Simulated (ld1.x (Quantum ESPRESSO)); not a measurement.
# PBE PAW dataset for argon, fully relativistic all-electron reference.

ld1.x (Quantum ESPRESSO) 7.5 input, shortened:

```
&input
   title='Ar', zed=18., rel=2, dft='PBE', iswitch=3,
   config='[Ne] 3s2 3p5 3d-2', rel_dist='average'
 /
 &inputp
   pseudotype=3, lpaw=.true., tm=.true., lloc=-1, rcloc=1.15,
   nlcc=.true., rcore=1.00,
   which_augfun='BG', rmatch_augfun=0.90
 /
5
3S  1  0   2.00   0.00  1.00  1.40  0.0
3S  1  0   0.00  -1.15  1.00  1.40  0.0
3P  2  1   5.00   0.00  1.05  1.40  0.0
3P  2  1   0.00   3.35  1.05  1.40  0.0
3D  3  2  -2.00   0.30  1.30  1.40  0.0
 &test
   configts(1)='3s2 3p5'
 /
```

Open shells are filled in proportion to 2j + 1 (rel_dist='average').

Does this generation succeed?

No. ld1.x (Quantum ESPRESSO) 7.5 stopped with "new_paw_hamiltonian: negative rho": the spherical valence density built from the smooth waves and the augmentation charge turned negative at some radius.

Time and hardware: the calculation behind this lasted 0.2 s of wall time on one thread (processor not recorded).
